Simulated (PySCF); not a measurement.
Mapped SMILES: `[F:1][CH2:2]/[CH:3]=[CH:4]\[CH2:5][CH2:6][C:7]([F:8])([F:9])[F:10]`. Each H is labelled by its parent atom.

Theoretical values (PySCF 2.14.0 with density-fitted response routines): GIAO CAM-B3LYP/pcSseg-1 shieldings, structure optimised with PBE0-D3(BJ)/def2-SVP. Isolated molecule, one conformer, relativity neglected, averaged over atoms made equivalent by symmetry, fast rotation or ring inversion.

**Question.** Predict the 2D correlation tables (HSQC, COSY, HMBC).

**Answer.** 

HSQC (one-bond C–H):
```
          δH          δC
6.10 (H(C3))  144.3 (C3)
5.55 (H(C4))  137.1 (C4)
5.12 (H(C2))   81.1 (C2)
2.19 (H(C5))   23.9 (C5)
1.86 (H(C6))   36.1 (C6)
```

COSY cross peaks (H two or three bonds apart, from the bond graph; peaks can be absent where the dihedral angle is near 90°):
```
          δH            δH
6.10 (H(C3))  5.55 (H(C4))
6.10 (H(C3))  5.12 (H(C2))
5.55 (H(C4))  2.19 (H(C5))
2.19 (H(C5))  1.86 (H(C6))
```

HMBC (two and three bonds, from the bond graph):
```
          δH                                             δC
6.10 (H(C3))               137.1 (C4), 81.1 (C2), 23.9 (C5)
5.55 (H(C4))    144.3 (C3), 81.1 (C2), 36.1 (C6), 23.9 (C5)
5.12 (H(C2))                         144.3 (C3), 137.1 (C4)
2.19 (H(C5))  144.3 (C3), 137.1 (C4), 133.9 (C7), 36.1 (C6)
1.86 (H(C6))              137.1 (C4), 133.9 (C7), 23.9 (C5)
```

δ = σ(ref) − σ, references computed at the same level: TMS for 1H and 13C.

Short H···H contacts in this conformer between protons four or more bonds apart (candidates for NOE cross peaks, intensity ∝ r⁻⁶): H(C2)···H(C5) 2.08 Å.

Shifts are as computed, not scaled to solution data. Of 1211 compounds with measured shifts, 218 miss one by over three times the rms of a fit or turn the order of signals round; such compounds aren't used in these exercises.

Run time: the CAM-B3LYP/pcSseg-1 NMR shielding run behind this (18 atoms in its input) needed 81 s (wall time) on one thread of Arm Neoverse N1, with a peak memory of 1.2 GiB. The host was shared, so the time is rough.
